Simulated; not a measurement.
Reaction (redistribution): `C[Si]C(C)C` + `N#C[Si](F)(F)Cl` → `CC(C)[Si]Cl` + `C[Si](F)(F)C#N`

Gas-phase electronic energies from the program, PBE0-D4/def2-TZVP geometries. CBS: MP2 limit from def2 TZ/QZ plus the TZ coupled-cluster correction, frozen cores. Functionals use def2-TZVPP. B3LYP here is the variant with VWN-RPA as its local correlation; programs differ in this. HSE06 is defined as in plane-wave codes. One conformer a species, not always the lowest.

```csv
level,ΔE (kJ/mol),difference from CCSD(T)/CBS
LDA (SPW92),-74.3,-3.3
PBE-D4,-74.3,-3.3
revPBE-D4,-70.5,0.5
BLYP-D4,-76.3,-5.3
r2SCAN-D4,-72.5,-1.5
B97M-V,-70.5,0.5
PBE0-D4,-73.6,-2.6
B3LYP-D4,-76.2,-5.2
r2SCANh-D4,-72.6,-1.6
r2SCAN0-D4,-72.9,-1.9
HSE06-D4,-73.7,-2.7
BHLYP-D4,-76.0,-5.0
CAM-B3LYP-D4,-75.8,-4.8
ωB97X-V,-73.1,-2.1
ωB97M-V,-75.2,-4.2
PBE-QIDH,-71.9,-0.9
PBE,-75.8,-4.8
revPBE,-76.1,-5.1
BLYP,-79.6,-8.6
r2SCAN,-72.9,-1.9
PBE0,-74.8,-3.8
B3LYP,-78.4,-7.4
r2SCAN0,-73.4,-2.4
HSE06,-74.8,-3.8
BHLYP,-77.4,-6.4
CAM-B3LYP,-76.9,-5.9
LC-ωPBE,-72.6,-1.6
RPA@PBE/def2-TZVPP,-68.8,2.2
HF/def2-SVP,-82.6,-11.6
CCSD/def2-SVP,-72.3,-1.3
HF/def2-TZVPP,-76.3,-5.3
MP2/def2-TZVPP,-69.5,1.5
SCS-MP2/def2-TZVPP,-69.8,1.2
CCSD/def2-TZVPP,-69.5,1.5
CCSD(T)/def2-TZVPP,-69.0,2.0
HF/def2-QZVPP,-75.3,-4.3
MP2/def2-QZVPP,-70.3,0.7
SCS-MP2/def2-QZVPP,-70.4,0.6
HF/CBS(def2),-75.2,-4.2
CCSD/CBS(def2),-71.4,-0.4
CCSD(T)/CBS,-71.0,0
```

Largest T1 diagnostic among the species: 0.012.

Leaving LDA and LC-ωPBE aside and taking each functional with its dispersion term where it has one, the values spread over 5.8 kJ/mol, from BLYP-D4 to revPBE-D4. In def2-TZVPP, CCSD(T) changes the Hartree–Fock value by +7.2 kJ/mol (the triples alone add +0.5 kJ/mol) and MP2 changes it by +6.7 kJ/mol.

CCSD(T)/CBS has its own doubt, a few kJ/mol and more with outer-core shells, so smaller differences from it don't rank the levels.

Wall times of runs on species here (6 to 15 atoms): BLYP-D4/def2-TZVPP single point (4 runs), 1.3 to 3 s each; BHLYP-D4/def2-TZVPP single point (4 runs), 2.1 to 4.2 s each; B3LYP-D4/def2-TZVPP single point (4 runs), 2.8 to 7 s each; r2SCANh-D4/def2-TZVPP single point (4 runs), 3.3 to 7 s each; wB97M-V/def2-TZVPP single point (4 runs), 8 to 16 s each; CCSD(T)/def2-TZVPP single point (4 runs), 22 s to 18 min each. They ran on 4 threads of Arm Neoverse V1 or Arm Neoverse V2. The hosts were shared, and the program was a development build.
